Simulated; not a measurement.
The numbers below are computed, except where a source is named.
Problem. Coulomb parameter of the 5f shell of the nobelium ion No+ in the model configuration [Rn] 5f12.5 7s1 7p1.5, as a second difference U = [E(n + 1) + E(n - 1) - 2 E(n)] / (1)^2 with all orbitals relaxed. "Bare": the charge of the atom changes with n. "Screened": the 7p shell takes up the change at fixed total charge, which measures U(5f,5f) + U(7p,7p) - 2 U(5f,7p). Level of theory: Dirac Kohn-Sham, PBEsol, spin-unpolarised, spherical densities, point nucleus; open shells are shared between the two j in proportion to 2j + 1 (a radial shooting solver on a logarithmic mesh with Libxc functionals). Estimate both.

Solution. U(bare) = 14.494 eV, U(screened by 7p) = 6.859 eV, against the Slater integral F0(5f,5f) = 24.440 eV with frozen orbitals.

Time and hardware: 5 timed runs behind this needed 0.26 to 0.27 s of wall time each (median 0.27 s), on one thread (processor not recorded).
